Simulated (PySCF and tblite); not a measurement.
Computed ¹H and ¹³C shifts (ppm) of 5 molecules with 9 carbons each, averaged over conformers at 298.15 K: GIAO PBE0/pcSseg-1 (IEF-PCM, chloroform) on PBE0-D3(BJ)/def2-SVP geometries, unscaled, against TMS (¹H), TMS (¹³C) at the same level; H on other atoms than carbon is left out (PySCF, tblite).

P. ¹H: 7.52 (2H), 7.07 (1H), 7.01 (2H), 4.34 (1H), 1.32 (6H) ¹³C: 163.5 (1C), 136.2 (2C), 124.9 (1C), 119.3 (2C), 68.3 (1C), 22.4 (2C)
Q. ¹H: 8.32 (2H), 7.89 (1H), 7.80 (2H), 7.24 (1H), 7.03 (1H), 6.46 (1H) ¹³C: 194.8 (1C), 144.2 (1C), 141.2 (1C), 140.5 (1C), 140.2 (1C), 136.8 (2C), 135.1 (2C)
R. ¹H: 7.73 (2H), 7.00 (2H), 3.82 (3H), 3.40 (1H) ¹³C: 166.1 (1C), 142.2 (2C), 118.3 (2C), 117.3 (1C), 88.3 (1C), 85.8 (1C), 55.1 (1C)
S. ¹H: 7.53 (2H), 7.12 (1H), 7.04 (2H), 3.73 (2H), 1.72 (2H), 1.10 (3H) ¹³C: 164.8 (1C), 136.2 (2C), 125.5 (1C), 118.5 (2C), 69.0 (1C), 25.6 (1C), 12.4 (1C)
T. ¹H: 8.36 (2H), 7.84 (1H), 7.77 (2H), 3.04 (2H), 1.24 (3H) ¹³C: 206.0 (1C), 140.9 (1C), 139.8 (1C), 135.2 (2C), 135.0 (2C), 34.8 (1C), 10.1 (1C)

The molecules:
1. 4-ethynylanisole, C₉H₈O, SMILES C#Cc1ccc(OC)cc1
2. C9H8O, SMILES C=CC(=O)c1ccccc1
3. C9H10O, SMILES CCC(=O)c1ccccc1
4. C9H12O, SMILES CC(C)Oc1ccccc1
5. C9H12O, SMILES CCCOc1ccccc1

(1) Which spectrum belongs to which molecule?

Unscaled shifts at such levels can be off by 15 ppm or more for ¹³C and 0.8 ppm for ¹H.

For scale, the study of C#Cc1ccc(OC)cc1 took 120 s on 1 thread of Arm Neoverse V1 (shared host) (rough), launched as `OMP_NUM_THREADS=1 python ens_run.py task.json out`.

Results:

(1) P is 4; Q is 2; R is 1; S is 5; T is 3.

Assigned:
1. [CH:1]#[C:2][c:3]1[cH:4][cH:5][c:6]([O:7][CH3:8])[cH:9][cH:10]1: ¹³C: 166.1 (C6), 142.2 (C4/C10), 118.3 (C5/C9), 117.3 (C3), 88.3 (C2), 85.8 (C1), 55.1 (C8) ppm.
2. [CH2:1]=[CH:2][C:3](=[O:4])[c:5]1[cH:6][cH:7][cH:8][cH:9][cH:10]1: ¹³C: 194.8 (C3), 144.2 (C1), 141.2 (C8), 140.5 (C5), 140.2 (C2), 136.8 (C6/C10), 135.1 (C7/C9) ppm.
3. [CH3:1][CH2:2][C:3](=[O:4])[c:5]1[cH:6][cH:7][cH:8][cH:9][cH:10]1: ¹³C: 206.0 (C3), 140.9 (C8), 139.8 (C5), 135.2 (C6/C10), 135.0 (C7/C9), 34.8 (C2), 10.1 (C1) ppm.
4. [CH3:1][CH:2]([CH3:3])[O:4][c:5]1[cH:6][cH:7][cH:8][cH:9][cH:10]1: ¹³C: 163.5 (C5), 136.2 (C7/C9), 124.9 (C8), 119.3 (C6/C10), 68.3 (C2), 22.4 (C1/C3) ppm.
5. [CH3:1][CH2:2][CH2:3][O:4][c:5]1[cH:6][cH:7][cH:8][cH:9][cH:10]1: ¹³C: 164.8 (C5), 136.2 (C7/C9), 125.5 (C8), 118.5 (C6/C10), 69.0 (C3), 25.6 (C2), 12.4 (C1) ppm.
